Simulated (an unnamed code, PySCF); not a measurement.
Gas-phase reaction (SMILES): [Cl][AlH][Cl] + [H][H] (H2) -> [AlH2][Cl] + Cl (HCl); hydrogen cleaves one Al-Cl bond, a model of a ligand-exchange step.

Geometries: B3LYP-D3(BJ)/def2-TZVP minima from the unnamed code. Valence correlation only, unless marked. Spin-orbit coupling is left out. No relativistic terms. CBS(X,Y): correlation extrapolated as X^-3; Hartree-Fock from the larger set (for Q and 5 zeta extrapolated as (X+1)exp(-9√X)). Thermal terms are rigid-rotor harmonic-oscillator values from B3LYP-D3(BJ) frequencies (unnamed code or PySCF) at 298.15 K and 1 atm. 1 Eh = 627.5095 kcal/mol.

```json
[
 {"species": "[Cl][AlH][Cl]", "E, CCSD(T)/CBS(cc-pV(Q+d)Z,cc-pV(5+d)Z) (unnamed code) (Eh)": "-1162.29931", "E, PBE-D3(BJ)/def2-TZVPD (unnamed code + dftd3) (Eh)": "-1163.08725", "H - E (Eh)": "0.01512"},
 {"species": "[H][H] (H2)", "E, CCSD(T)/CBS(cc-pV(Q+d)Z,cc-pV(5+d)Z) (unnamed code) (Eh)": "-1.17453", "E, PBE-D3(BJ)/def2-TZVPD (unnamed code + dftd3) (Eh)": "-1.16598", "H - E (Eh)": "0.01336"},
 {"species": "[AlH2][Cl]", "E, CCSD(T)/CBS(cc-pV(Q+d)Z,cc-pV(5+d)Z) (unnamed code) (Eh)": "-703.03884", "E, PBE-D3(BJ)/def2-TZVPD (unnamed code + dftd3) (Eh)": "-703.57083", "H - E (Eh)": "0.01898"},
 {"species": "Cl (HCl)", "E, CCSD(T)/CBS(cc-pV(Q+d)Z,cc-pV(5+d)Z) (unnamed code) (Eh)": "-460.37772", "E, PBE-D3(BJ)/def2-TZVPD (unnamed code + dftd3) (Eh)": "-460.62865", "H - E (Eh)": "0.01000"}
]
```

### Question
Work out ΔE and ΔH at 298.15 K at the first level, then ΔH at the second.

### Answer

1. ΔE = [(-703.03884) + (-460.37772)] - [(-1162.29931) + (-1.17453)] = 0.05728 Eh = 35.9 kcal/mol at CCSD(T)/CBS(cc-pV(Q+d)Z,cc-pV(5+d)Z).
2. The terms H - E add up to 0.00050 Eh, so ΔH = (0.05728 + (0.00050))×627.5095 = 36.3 kcal/mol.
3. At PBE-D3(BJ)/def2-TZVPD the same steps give ΔE = 33.7 and ΔH = 34.0 kcal/mol, both lower than at the first level.
4. These values are not checked against measurement here, since the tables used lack a sound gas-phase enthalpy of formation for at least one species.
